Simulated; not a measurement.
Reactions of `SS[SiH2]Cl`.

Program: an electronic-structure code. Geometries: PBE0-D4/def2-TZVP. ΔE: electronic, gas phase. CCSD(T)/CBS is the MP2 limit (def2-TZVPP, def2-QZVPP) plus CCSD(T) − MP2 in def2-TZVPP, frozen cores. This one scheme is used for every species. Functionals use def2-TZVPP. For Se outer-core shells are correlated without core-valence functions, which leaves a few kJ/mol of doubt a bond. Scalar relativity is left out up to krypton. Each species was taken in one conformer, which may not be the lowest.

```json
{"reaction": "`SS[SiH2]Cl` + `N[SiH2]F` → `F[SiH2]N[SiH2]Cl` + `SS`", "CCSD(T)/CBS(def2) (eV)": "-0.04"}
{"reaction": "`SS[SiH2]Cl` + `CC(C)CCS` → `SC[SiH2]SS` + `CC(C)CCl`", "CCSD(T)/CBS(def2) (eV)": "1.28"}
{"reaction": "`SS[SiH2]Cl` + `NC[SiH3]` → `[SiH3]CN[SiH2]Cl` + `SS`", "CCSD(T)/CBS(def2) (eV)": "-0.04"}
{"reaction": "`SS[SiH2]Cl` + `[NH2][AlH][SiH3]` → `[NH2][AlH][SiH2][SiH2]Cl` + `SS`", "CCSD(T)/CBS(def2) (eV)": "?"}
{"reaction": "`SS[SiH2]Cl` + `N=CO` → `O/C=N/[SiH2]Cl` + `SS`", "CCSD(T)/CBS(def2) (eV)": "-0.01"}
{"reaction": "`SS[SiH2]Cl` + `C[SeH]` → `C[Se][SiH2]Cl` + `SS`", "CCSD(T)/CBS(def2) (eV)": "?"}
```

(1) Fill in the missing values. (Best estimate.)

Largest T1 diagnostic: 0.014, for `N=CO`.

## Answers

(1) The program gave: `SS[SiH2]Cl` + `[NH2][AlH][SiH3]` → `[NH2][AlH][SiH2][SiH2]Cl` + `SS`: +0.50 eV; `SS[SiH2]Cl` + `C[SeH]` → `C[Se][SiH2]Cl` + `SS`: -0.05 eV.

Wall-clock times of runs on species here (4 to 18 atoms): PBE0-D4/def2-TZVPP single point (15 runs), 0.65 to 7.5 s each on 2 to 4 threads, plus one NVIDIA H100 GPU for one of the runs; CCSD(T)/def2-QZVPP single point (2 runs), 21 s to 9.2 min each on 2 threads. They ran on various AMD EPYC, Arm Neoverse and Intel Xeon processors (where recorded). Some hosts and some GPUs were shared, and the program was a development build.
